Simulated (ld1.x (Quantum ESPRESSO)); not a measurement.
**Building the TM potential for At (Z = 85) (PBEsol, scalar-relativistic).**

astatine, norm-conserving Troullier–Martins (Kleinman–Bylander form), made with ld1.x (Quantum ESPRESSO) 7.5 (PBEsol, scalar-relativistic). Core [Xe] 4f14, reference 5d10 6s2 6p5. Waves: 6p (bound): rc 2.00 bohr; 5d (bound): rc 1.30 bohr; 6s (bound): rc 1.40 bohr. Local part: the s channel. Core correction: none.

Does the generator finish with these settings?

Yes, a potential is produced and its reference levels are reproduced.

Estimate the cutoffs (Ry, on a coarse ladder) from which the occupation-weighted sum of valence levels, in a spherical-Bessel basis at the reference potential, stays within 10 and 1 mRy of its value at 400 Ry.

100 Ry and 180 Ry.

Does the potential have ghost states?

No extra level below or beside the all-electron valence levels (p, d, s, f tested).

Tests: 5d10 6s2 6p4; 5d10 6s2 6p3; 5d10 6s2 6p2; 5d10 6s2 6p1; 5d10 6s1 6p5; 5d9 6s2 6p5; 5d9 6s2 6p6. Which has the largest error in its energy relative to the reference configuration, and how large is it?

5d9 6s2 6p6, with -131 meV (all-electron minus pseudo) on +34.71 eV.

Timing: the run behind this took 4.6 s of wall time on one thread (processor not recorded).
